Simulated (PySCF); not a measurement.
A species of formula C9H7N has this rotational fingerprint, computed with PBE0-D3(BJ)/def2-SVP geometry optimisation, gas phase (PySCF):

```
Rotational constants : A = 3583, B = 575.9, C = 558.1 MHz
Dipole components    : |μa| = 0.93 D, |μb| = 1.34 D, |μc| = 0.00 D
Inertial defect      : -112.93 u·Å²
κ                    : -0.99
```

Task: Which candidate fits, each taken in the one conformer that was computed?
A. `[H]/[N:9]=[CH:8]\[c:7]1[cH:6][cH:5][cH:4][c:3]([C:2]#[CH:1])[cH:10]1` with C6–C7–C8–N9 180°
B. `[CH2:1]=[CH:2][c:3]1[cH:4][cH:5][cH:6][cH:7][c:8]1[C:9]#[N:10]` with C1–C2–C3–C4 11°
C. `C1=CC=C2N=CC=CC2=C1`
D. `c1cncc2cccc-2c1`
E. `[CH:1]#[C:2][C:3]#[C:4][CH2:5][n:6]1[cH:7][cH:8][cH:9][cH:10]1` with C4–C5–N6–C7 86°
F. `C1=CC=C2C=NC=CC2=C1`

Result: E. It is C#CC#CCn1cccc1, a near-prolate asymmetric top, point group Cs. The candidates at the same level (rigid rotor, commonest isotopes):

| SMILES | A (MHz) | B (MHz) | C (MHz) | μa (D) | μb (D) | μc (D) | Δ (u·Å²) | point group | rotor |
| --- | --- | --- | --- | --- | --- | --- | --- | --- | --- |
| c1cncc2cccc-2c1 | 2918 | 1275 | 887.4 | 0.66 | 1.62 | 0.00 | 0.00 | Cs | asymmetric top |
| c1ccc2ncccc2c1 | 3156 | 1273 | 907.1 | 0.21 | 1.99 | 0.00 | 0.00 | Cs | asymmetric top |
| C=Cc1ccccc1C#N | 1647 | 1465 | 776.5 | 3.43 | 2.65 | 0.01 | -0.85 | – | asymmetric top |
| c1ccc2cnccc2c1 | 3205 | 1240 | 894.3 | 2.33 | 0.89 | 0.00 | 0.00 | Cs | asymmetric top |
| C#CC#CCn1cccc1 | 3583 | 575.9 | 558.1 | 0.93 | 1.34 | 0.00 | -112.93 | Cs | near-prolate asymmetric top |
| [H]/N=C\c1cccc(C#C)c1 | 2283 | 975.0 | 683.2 | 1.98 | 1.67 | 0.00 | 0.00 | Cs | asymmetric top |

`c1cncc2cccc-2c1` has B 121 % too high; `C=Cc1ccccc1C#N` has B 154 % too high; `c1ccc2ncccc2c1` has B 121 % too high; `[H]/N=C\c1cccc(C#C)c1` has B 69 % too high; `c1ccc2cnccc2c1` has B 115 % too high. In the right answer the mirror of this Cs structure is the ab plane, so μc vanishes by symmetry (the 0.03 D computed is a residue). No structure here is proved a minimum.

Cost: 6 timed runs behind this (PBE0-D3(BJ)/def2-SVP geometry optimisation; inputs of 17 atoms) took 43 to 89 s of wall time each (median 54 s), on one thread of AMD EPYC 9R45 (where recorded). Some hosts were shared, so the times are rough.
